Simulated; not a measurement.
Gas-phase electronic energies from the program, PBE0-D4/def2-TZVP geometries. CCSD(T)/CBS adds triple-zeta CCSD(T) − MP2 to the extrapolated MP2 energy (def2 sets, frozen cores). def2 core potentials past Kr. For Sb outer-core shells are correlated without core-valence functions, which leaves a few kJ/mol of doubt a bond. One conformer a species, not always the lowest.

`N[Si](O)(Cl)[SbH2]` + `C=CN=C` → `C=C[Si](N)(O)Cl` + `C=[N][SbH2]`  (formal exchange of groups at the Si–Sb bond)

`N[Si](O)(Cl)[SbH2]`:

Cartesian coordinates in Å:
```
N 0.972 -0.578 -0.978
Si 0.241 -0.176 0.512
O -0.417 -1.515 1.185
Cl 1.809 0.565 1.639
Sb -1.671 1.530 0.635
H 0.389 -0.868 -1.749
H 1.757 -0.034 -1.298
H 0.121 -2.311 1.153
H -2.413 0.799 -0.723
H -0.788 2.588 -0.377
```

`C=CN=C`:

Cartesian coordinates in Å:
```
C -1.092 0.211 -1.336
C -0.513 0.054 -0.151
N 0.870 -0.064 -0.033
C 1.349 -0.211 1.129
H -2.167 0.303 -1.424
H -0.492 0.249 -2.237
H -1.108 0.014 0.767
H 2.425 -0.307 1.253
H 0.727 -0.249 2.033
```

`C=C[Si](N)(O)Cl`:

Cartesian coordinates in Å:
```
C 0.708 1.409 1.128
C -0.371 1.152 0.391
Si -0.601 -0.428 -0.539
N 0.448 -1.606 0.107
O -0.339 -0.311 -2.152
Cl -2.599 -0.917 -0.430
H 0.832 2.346 1.663
H 1.515 0.688 1.224
H -1.149 1.910 0.324
H 0.576 -2.465 -0.405
H 0.448 -1.779 1.100
H 0.531 0.001 -2.412
```

`C=[N][SbH2]`:

Cartesian coordinates in Å:
```
C -1.249 0.180 -0.175
N -0.477 -0.799 -0.329
Sb 1.557 -0.514 -0.495
H -2.332 0.003 -0.133
H -0.937 1.231 -0.067
H 1.858 -1.185 1.048
H 1.579 1.084 0.150
```

| species | MP2/def2-QZVPP energy (Eh) |
| --- | --- |
| `N[Si](O)(Cl)[SbH2]` | -1121.59905 |
| `C=CN=C` | -171.71439 |
| `C=C[Si](N)(O)Cl` | -958.42453 |
| `C=[N][SbH2]` | -334.88260 |

Problem. Work out ΔE.

Solution. ΔE = (-958.42453) + (-334.88260) − (-1121.59905) − (-171.71439) = 0.00631 Eh = +0.17 eV. CCSD(T)/CBS gives +0.18 eV.

Largest T1 diagnostic among the species: 0.015.

Wall times of runs on species here (7 to 12 atoms): MP2/def2-QZVPP single point (4 runs), 4.1 to 27 s each on 2 to 4 threads, plus one NVIDIA H100 GPU for one of the runs; PBE0-D4/def2-TZVP relaxation (4 runs), 14 to 69 s each on 2 to 4 threads, plus one NVIDIA H100 GPU for one of the runs; PBE0-D4/def2-TZVP vibrational analysis (3 runs), 72 s to 3.6 min each on 2 to 4 threads. They ran on various AMD EPYC and Arm Neoverse processors. The hosts and some GPUs were shared, and the program was a development build.
